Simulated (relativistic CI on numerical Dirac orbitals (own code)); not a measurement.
**The 29-electron sequence from Tm⁴⁰⁺ to Ra⁵⁹⁺**

Calculated at this level of theory: Dirac-Coulomb-Breit CI, orbitals from a KLI potential per configuration, a model potential for QED, unscaled Slater integrals (own radial code, finite nucleus).

Configuration list (outside the closed core [Ar] 3d10): 4s, 4p, 4d, 4f, 5s, 5p, 5d. Levels of other configurations are missing.

Energies above each ion's lowest level, in eV. Levels are followed by their leading LS label, which can pass from one level to another where the coupling changes.

```csv
Ion,4s 2S_1/2,4p 2P°_1/2,4p 2P°_3/2,4d 2D_3/2,4d 2D_5/2,4f 2F°_5/2,4f 2F°_7/2
Tm⁴⁰⁺,0,85.718,155.5,289.71,304.47,448.32,451.71
Yb⁴¹⁺,0,88.055,163.4,300.87,316.83,464.12,467.86
Lu⁴²⁺,0,90.416,171.67,312.41,329.64,480.37,484.48
Hf⁴³⁺,0,92.807,180.33,324.35,342.93,497.09,501.6
Ta⁴⁴⁺,0,95.221,189.39,336.71,356.71,514.29,519.23
W⁴⁵⁺,0,97.66,198.88,349.49,371,532.01,537.39
Re⁴⁶⁺,?,?,?,?,?,?,?
Os⁴⁷⁺,0,102.61,219.2,376.45,401.22,569.06,575.43
Ir⁴⁸⁺,0,105.14,230.09,390.66,417.19,588.45,595.37
Pt⁴⁹⁺,0,107.68,241.48,405.39,433.78,608.44,615.94
Au⁵⁰⁺,0,110.26,253.4,420.66,451.01,629.08,637.18
Hg⁵¹⁺,0,112.86,265.87,436.5,468.9,650.38,659.12
Tl⁵²⁺,0,115.5,278.94,452.93,487.5,672.37,681.8
Pb⁵³⁺,0,118.17,292.6,469.99,506.82,695.09,705.23
Bi⁵⁴⁺,0,120.86,306.9,487.69,526.9,718.56,729.46
At⁵⁶⁺,0,126.35,337.55,525.17,569.47,767.92,780.46
Rn⁵⁷⁺,0,129.1,353.89,544.95,591.99,793.83,807.25
Fr⁵⁸⁺,0,131.93,371.05,565.56,615.46,820.68,835.03
Ra⁵⁹⁺,0,134.78,388.99,586.96,639.86,848.46,863.78
```

Fill in the row of Re⁴⁶⁺.

4s 2S_1/2 0, 4p 2P°_1/2 100.13, 4p 2P°_3/2 208.81, 4d 2D_3/2 362.74, 4d 2D_5/2 385.83, 4f 2F°_5/2 550.25, 4f 2F°_7/2 556.12 (eV).

The lowest level keeps the configuration 4s and J = 1/2 throughout.

Between Z = 85 and 88 the energy of 4p 2P°_1/2 follows a local power law Z^1.9. For orientation: electrostatic splittings inside a shell grow about linearly with the screened charge, excitations that change n as its square, and fine structure as its fourth power; written in Z itself the exponents are larger, since the screened charge grows faster in proportion.

Cost: 19 timed runs behind this needed 0.24 to 0.26 s of wall time each (median 0.24 s), on one thread (processor not recorded).
